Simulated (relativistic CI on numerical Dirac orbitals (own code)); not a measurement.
# Hs²⁴⁺: q coefficients and field-shift factors

Calculated at this level of theory: Dirac-Coulomb-Breit CI, orbitals from a KLI potential per configuration, derivatives by finite differences, unscaled Slater integrals, QED left out (own radial code, finite nucleus).

CI space (outside the closed core [Xe] 4f14 5d10): 5f⁴6s², 5f⁶, 5f⁵6s, 5f³6s²7s, 5f²6s²7s². The list is cut by size and lacks configurations that can hold low levels.

With x = (α/α₀)² − 1 an excitation energy changes as ω = ω₀ + qx; K = 2q/ω₀ is the relative enhancement. Terms are leading LS components, so labels can repeat. The field-shift factor is F = δν/δ⟨r²⟩ for the transition from the lowest level.

Lowest level 5f⁴6s² ⁵I4.

| Level | ω₀ (cm⁻¹) | q (cm⁻¹) | K | F (GHz/fm²) |
| --- | --- | --- | --- | --- |
| 5f⁴6s² ³F2 | 22642.3 | -4043 | -0.357 | -2.26 |
| 5f⁴6s² ⁵I5 | 34295.3 | 36810 | 2.15 | 24.7 |
| 5f⁴6s² ⁵I4 | 49285.2 | 30650 | 1.24 | 22.6 |
| 5f⁴6s² ⁵I6 | 51283.7 | 41610 | 1.62 | 30.8 |
| 5f⁴6s² ⁵F1 | 51709.8 | 34050 | 1.32 | 25.3 |
| 5f⁴6s² ³K7 | 57413.8 | 36940 | 1.29 | 30.4 |
| 5f⁴6s² ³G3 | 58342.6 | 34630 | 1.19 | 22.6 |
| 5f⁴6s² ⁵G2 | 59600.4 | 33970 | 1.14 | 23.8 |
| 5f⁴6s² ³M8 | 61288.1 | 34300 | 1.12 | 28.9 |
| 5f⁴6s² ⁵G3 | 61990.8 | 35100 | 1.13 | 19.9 |
| 5f⁴6s² ³P0 | 63521.7 | 22380 | 0.705 | -131 |
| 5f⁴6s² ³P2 | 65747.8 | 38440 | 1.17 | 22.1 |
| 5f⁵6s ⁷H°2 | 69155.2 | 1.117e+06 | 32.3 | -6640 |
| 5f⁴6s² ³G5 | 74125.1 | 38750 | 1.05 | 27 |
| 5f⁵6s ⁷H°3 | 79000.0 | 1.122e+06 | 28.4 | -6660 |
| 5f⁴6s² ³K6 | 83518.6 | 67710 | 1.62 | 46.2 |
| 5f⁴6s² ⁵F4 | 84063.1 | 47090 | 1.12 | 26 |
| 5f⁴6s² ⁵I7 | 91179.2 | 74370 | 1.63 | 47.6 |
| 5f⁴6s² ⁵D1 | 93775.4 | 51500 | 1.1 | -58.9 |
| 5f⁴6s² ³M8 | 96840.7 | 74510 | 1.54 | 48.3 |
| 5f⁴6s² ⁵G4 | 97494.3 | 48820 | 1 | 11.5 |
| 5f⁴6s² ³H4 | 99904.6 | 69270 | 1.39 | 41.5 |
| 5f⁴6s² ⁵F2 | 101442.6 | 69930 | 1.38 | 36.5 |

At this charge transitions that keep the count of f electrons are usually good to a few per cent. Terms inside the open d or f shell come out 10 to 20 % too wide with unscaled integrals. Levels that differ in their count of f electrons can be misplaced by several ten thousand cm⁻¹, since the correlation energy of f electrons is missing or only estimated; rates across such gaps can be off by orders of magnitude.
